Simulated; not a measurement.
`BC1(C)[SiH2]C1=N`. Total charge 0; spin multiplicity 1.

```xyz
14

B     0.7476   -0.5409   -1.3237
C    -0.1325   -0.3870   -0.1268
C    -0.0746   -1.2374    1.1096
Si    0.7493    1.4745   -0.2582
C    -0.9762    0.8284   -0.0962
N    -2.1783    1.1302    0.1235
H     0.5669    0.1937   -2.2632
H     1.5857   -1.3903   -1.3779
H    -1.0002   -1.8191    1.1752
H     0.7626   -1.9338    1.0722
H    -0.0103   -0.6425    2.0251
H     1.3802    1.7672    1.0494
H     1.3299    2.2683   -1.3578
H    -2.7501    0.2886    0.2487
```

**Question.** Give the diagnostics of a CCSD(T)/def2-TZVPP run (frozen core). (Estimate.)

**Answer.** The program gave: T1 = 0.0132, largest single amplitude 0.013, largest double 0.044, (T) share of the correlation energy 4.6 %, 10 CCSD cycles. The RHF solution is stable towards an unrestricted one. T1 lies under the customary mark of 0.02 for closed shells.
